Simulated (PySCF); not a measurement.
**Md⁸⁸⁺: fine-structure interval**

Md⁸⁸⁺ [Ne] 3s2 3p1 [3p1/2^1, M_J = 1/2] → Md⁸⁸⁺ [Ne] 3s2 3p1 [3p3/2^1, M_J = 3/2], as a difference of total energies. All numbers are calculated (PySCF 2.14, the two-component X2C-1e Hamiltonian, in an uncontracted even-tempered set (17 s from 40 bohr⁻², ratio 2.4; 15 p from 52 bohr⁻², ratio 2.4; 4 d from 170 bohr⁻², ratio 2.6; 4 f from 250 bohr⁻², ratio 2.6)). Correlated levels: 1s2 frozen; the 50 highest virtual spinors dropped. "Screened" scales the spin-orbit matrix elements by Boettger's factors to mimic the two-electron term; Breit and QED terms are absent.

| method | fine-structure interval (cm⁻¹) |
| --- | --- |
| GHF (screened spin-orbit) | 13913000 |
| GMP2 (screened spin-orbit) | 13902000 |
| GHF (bare spin-orbit) | 14272000 |
